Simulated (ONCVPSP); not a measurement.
# LDA (Perdew-Zunger) ONCV dataset for neptunium (Np), scalar-relativistic all-electron reference.

```
Element                 : neptunium (Np)
Generator               : ONCVPSP 4.0.1
Type                    : optimised norm-conserving Vanderbilt (ONCV)
Functional              : LDA (Perdew-Zunger)
Relativity              : scalar-relativistic
Frozen core             : [Xe] 4f14
Valence charge          : 25
Reference configuration : 5d10 5f4 6s2 6p6 6d1 (charge +2)
Partial waves           : 6s: rc 1.70 bohr, ncon 5, nbas 10, qcut 4.1 1/bohr, 2 projectors, debl 3.3 Ha; 6p: rc 2.05 bohr, ncon 4, nbas 7, qcut 4.2 1/bohr, 3 projectors, debl 0.6 Ha; 5d+6d: rc 1.15 bohr, ncon 3, nbas 8, qcut 14 1/bohr, 2 projectors; 5f: rc 1.15 bohr, ncon 4, nbas 8, qcut 9.4 1/bohr, local
Local potential         : the f channel
Core correction         : none
```

In the p channel the program set the typed energies aside and used -1.377, 0.250, 0.850 Ha.

* Cutoffs needed: 156 Ha and 203 Ha (the cutoffs (Ha) at which the residual kinetic energy of the hardest occupied pseudo-wave falls to 1 and 0.1 mHa per electron)
* Ghost test: ghosts flagged at negative energy: s at -15.8 eV; GHOST(+) flagged for p at 125.9 eV; a true bound ghost makes a file unfit for plane-wave use
* Configuration tests: 3 of 4 tests not solved or not reliable

Cost: the ONCVPSP run behind this took 4.5 s on one thread (processor not recorded).
